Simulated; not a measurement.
Results of a calculation; reference values are marked as such.
Isoelectronic series with 39 electrons, all held in the configuration [Kr] 4d3, which need not be the ground one along the series. Code: a radial shooting solver on a logarithmic mesh with Libxc functionals. Model: scalar-relativistic Kohn-Sham, BLYP, spin-polarised, spherical densities, point nucleus; open shells are filled with parallel spins first (spin-orbit coupling, left out, can overturn this in heavy ions). Total energies (hartree) and mean radii <r> (bohr) (* marks an orbital that is empty in some or all of the ions):

ion,E (hartree),4d down*,4d up,4p down,4p up
Rf65+,-34931.1501,0.2578,0.2577,0.2595,0.2594
Db66+,-35777.5132,0.2544,0.2543,0.2560,0.2559
Sg67+,-36639.8685,0.2511,0.2510,0.2526,0.2525
Bh68+,-37518.7054,0.2479,0.2478,0.2493,0.2492
Hs69+,-38414.5518,0.2448,0.2447,0.2461,0.2460
Mt70+,-39327.9783,0.2417,0.2417,0.2429,0.2428
Ds71+,-40259.6036,0.2387,0.2387,0.2398,0.2397
Rg72+,-41210.1011,0.2358,0.2358,0.2368,0.2367
Cn73+,-42180.2054,0.2330,0.2329,0.2338,0.2337
Fl75+,-44182.5345,0.2275,0.2274,0.2280,0.2280
Mc76+,-45216.6221,0.2248,0.2248,0.2253,0.2252
Lv77+,-46274.0691,0.2222,0.2222,0.2225,0.2225
Ts78+,-47356.0853,0.2197,0.2196,0.2199,0.2198
Og79+,-48464.0273,0.2172,0.2171,0.2172,0.2172

Cost: 14 timed runs behind this needed 0.25 to 0.27 s of wall time each (median 0.26 s), on one thread (processor not recorded).
